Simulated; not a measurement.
**Which method gave which barrier?**

Saddle point of CH$_{8}$F$_{2}$OSi$_{2}$, closed shell (CH₆F₂Si₂ ([CH3][Si]([F])([F])[SiH3]) + H₂O → CH₄F₂OSi ([CH3][Si]([OH])([F])[F]) + SiH₄; bonds formed: Si1–O7, Si2–H6; bonds broken: Si1–Si2, H6–O7), PBE0-D4/def2-TZVP structure:

```
14
angstrom
Si -0.9689 0.0774 -0.4306
Si 1.2260 -1.2280 0.7253
F -1.3322 -1.2991 -1.1305
F -2.3209 0.9170 -0.7355
C 0.2883 1.1955 -1.1991
H -0.4572 -0.3033 1.5717
O -1.4178 0.0591 1.3155
H 2.3797 -0.3343 1.0703
H 1.2869 -2.3671 1.6973
H 1.5747 -1.8202 -0.6028
H -0.1542 1.7021 -2.0611
H 1.1825 0.6554 -1.5082
H 0.5900 1.9551 -0.4726
H -1.8770 0.7905 1.7603
```

Program: an electronic-structure code. Basis: def2-TZVPP, with def2-QZVPP for the basis limit. Cores are frozen in the correlated methods. B3LYP uses VWN-RPA correlation. Extrapolation: Hartree–Fock as exp(−7.88 √X), correlation as X^−2.97. Four methods, as single points on the PBE0-D4 structures, gave these electronic barriers from the start structure: 1.432, 1.707, 1.869, 2.328 eV.

Task: The methods were, in alphabetical order, B3LYP-D4, BHLYP-D4, HF, PBE-D4. Which gave which? (Judge from chemistry; the calculation decides.)

Result: The calculation gives: PBE-D4 1.432; B3LYP-D4 1.707; BHLYP-D4 1.869; HF 2.328 eV. For comparison, CCSD(T) at an estimated basis limit (MP2 extrapolated from triple and quadruple zeta, plus CCSD(T) − MP2 in triple zeta) gives 1.745 eV.

The T1 diagnostic stays at or below 0.013.

Labels in which every atom is bracketed show which atoms are joined, not bond orders.

For scale, one of the runs: CCSD(T)/def2-TZVPP, 320 basis functions, launched by `dft run in.yaml --threads 4 --pin off --events-out ev --progress --plain --max-ram 41984MiB --backend cuda --devices 0, --max-vram 37GiB`. The run took 4.5 s on 4 CPU threads of an AMD EPYC 7R13 and a share of one NVIDIA H100 (shared host), with 0.86 GiB of host memory at its peak.
